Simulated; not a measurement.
nido-2,3-C2B4H8 (C2H8B4) was relaxed with r2SCAN-D4 (def2-SVP) in these states: charge +1 doublet, neutral singlet. The geometries follow in no particular order.

A:

```xyz
14

C    -0.8355   -1.0133   -0.5617
B     0.6839   -1.0000   -0.7151
B    -0.3702    0.8172    1.0836
B     1.2023    0.3065    0.3950
B    -0.1418    0.5828   -0.6719
C    -1.3788   -0.0767    0.3653
H    -1.4938   -1.4550   -1.3176
H     1.3566   -1.5022   -1.5705
H    -0.5687    1.8167    1.7145
H     2.2702    0.8402    0.4817
H    -0.2875    1.3745   -1.5571
H    -2.4418    0.1793    0.3000
H     1.3500   -1.0340    0.4340
H     0.6550    0.1641    1.6199
```

B:

Cartesian coordinates in Å:
```
C -0.704 -1.198 0.391
B 0.187 -1.067 -0.918
B 0.336 1.044 0.901
B 0.986 0.537 -0.704
B -0.781 0.365 -0.360
C -0.631 -0.156 1.290
H -1.420 -2.027 0.472
H 0.093 -1.694 -1.926
H 0.364 2.136 1.375
H 1.530 1.207 -1.526
H -1.718 0.881 -0.881
H -1.281 -0.058 2.169
H 1.470 -0.698 -0.756
H 1.571 0.727 0.472
```

Question: Judge from the bond lengths which geometry belongs to which state (an estimate).

Answer: A is the neutral singlet (B4–B5 1.738 Å, C1–B2 1.527 Å, B3–C6 1.527 Å); B is the charge +1 doublet (B4–B5 1.809 Å, C1–B2 1.589 Å, B3–C6 1.589 Å).

Run times: of two timed runs behind this (r2SCAN-D4/def2-SVP relaxation; inputs of 14 atoms), the shorter needed 8.5 s of wall time and the longer 18 s, on 4 threads of Arm Neoverse V1. Launch command: `dft run in.yaml --threads 4 --pin off --events-out ev --progress --plain --max-ram 4787MiB`. The hosts were shared, and the program was a development build.
